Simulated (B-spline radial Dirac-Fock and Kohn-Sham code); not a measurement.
# Core and valence levels of Bh¹⁰⁺

System: Bh¹⁰⁺ in the configuration [Rn] 5f11 (tabulated as the ground configuration, which this calculation does not bear out); nuclear rms radius 5.9733 fm (A = 270).

Input file task.json (cfg lists n, l and occupation; rrms is the nuclear radius in fm):

```json
{"items": [{
  "Z": 107,
  "q": 10,
  "cfg": [[1, 0, 2], [2, 0, 2], [2, 1, 6], [3, 0, 2], [3, 1, 6], [3, 2, 10], [4, 0, 2], [4, 1, 6], [4, 2, 10], [4, 3, 14], [5, 0, 2], [5, 1, 6], [5, 2, 10], [5, 3, 11], [6, 0, 2], [6, 1, 6]],
  "A": 270,
  "rrms": 5.9733,
  "do": ["binding"]
}]}
```

Launch: `python xray_run.py task.json out`

These are calculated numbers from a radial B-spline solver; the model is multi-electron Dirac-Fock with separately optimised hole states, Breit and Lamb-shift corrections added in first order. No correlation. Energies are counted from the vacuum level. Subshells whose hole state is unreliable or did not converge are left out.

All terms are in eV, carry their sign (relaxation lowers the binding energy) and add up to the binding energy; ⟨r⟩ is the mean radius of the orbital in the initial state.

| subshell | −ε (Koopmans) | relaxation | Gaunt | retardation | QED | binding energy | ⟨r⟩ (bohr) |
| --- | --- | --- | --- | --- | --- | --- | --- |
| 1s | 170408.5 | -118.93 | -917.46 | 89.15 | -444.93 | 169016.3 | 0.011 |
| 2s | 34223.7 | -69.15 | -122.80 | 10.29 | -81.98 | 33960.1 | 0.044 |
| 2p1/2 | 33192.4 | -76.57 | -203.32 | 15.95 | -13.96 | 32914.5 | 0.035 |
| 2p3/2 | 24796.1 | -66.23 | -115.59 | 30.21 | -12.03 | 24632.4 | 0.047 |
| 3s | 9272.5 | -38.68 | -26.29 | 2.41 | -18.82 | 9191.2 | 0.116 |
| 3p1/2 | 8791.5 | -40.82 | -42.37 | 2.56 | -3.75 | 8707.1 | 0.108 |
| 3p3/2 | 6767.2 | -35.20 | -23.46 | 6.47 | -3.49 | 6711.5 | 0.130 |
| 3d3/2 | 6031.2 | -39.59 | -18.29 | 1.92 | 1.12 | 5976.4 | 0.111 |
| 3d5/2 | 5668.1 | -37.92 | -13.01 | 2.09 | 0.30 | 5619.6 | 0.117 |
| 4s | 2748.5 | -17.88 | -6.69 | 0.62 | -5.26 | 2719.3 | 0.249 |
| 4p1/2 | 2518.6 | -18.29 | -10.80 | 0.60 | -0.91 | 2489.2 | 0.245 |
| 4p3/2 | 1946.7 | -15.38 | -5.35 | 1.67 | -0.90 | 1926.8 | 0.285 |
| 4d3/2 | 1589.7 | -16.02 | -3.44 | 0.30 | 0.35 | 1570.9 | 0.277 |
| 4d5/2 | 1492.5 | -15.25 | -2.10 | 0.36 | 0.14 | 1475.6 | 0.288 |
| 5s | 819.1 | -6.55 | -1.71 | 0.15 | -1.47 | 809.5 | 0.499 |
| 5p1/2 | 717.5 | -6.34 | -2.71 | 0.12 | -0.21 | ? | 0.510 |
| 5p3/2 | 560.4 | -4.82 | -1.20 | 0.42 | -0.21 | 554.6 | 0.589 |
| 5d3/2 | 409.2 | -4.31 | -0.57 | 0.04 | 0.12 | 404.5 | 0.629 |
| 5d5/2 | 385.6 | -3.94 | -0.26 | 0.06 | 0.06 | 381.5 | 0.654 |
| 5f | 207.2 | -2.79 | 0.20 | -0.04 | 0.08 | 204.6 | 0.780 |
| 6s | 264.1 | -1.05 | -0.41 | 0.03 | -0.38 | 262.3 | 1.012 |
| 6p1/2 | 224.4 | -0.97 | -0.61 | 0.02 | -0.05 | 222.8 | 1.069 |
| 6p3/2 | 186.7 | -0.58 | -0.25 | 0.09 | -0.04 | 186.0 | 1.237 |

Question: Which binding energy belongs in the row of 5p1/2?

Answer: 708.4 eV, the sum of the terms in that row (to rounding).

For the deepest level, K (1s), the Breit terms make up -0.490 % of the binding energy, QED -0.263 % and orbital relaxation -0.070 %.

Going to the tabulated ground configuration of the next ion removes an electron from O6,7 (5f), computed at 204.6 eV. NIST lists 198 ± 2.4 eV as the ionisation energy of this species (theoretical), -6.62 eV from the computed value. Where a p, d or f shell is open in either ion the computed value averages over both j values and all terms, while the table refers to the lowest levels; that difference holds spin-orbit splitting (largest in heavy or highly charged ions), term energies where several electrons share open shells, and correlation, and it can reach 10 % or more.
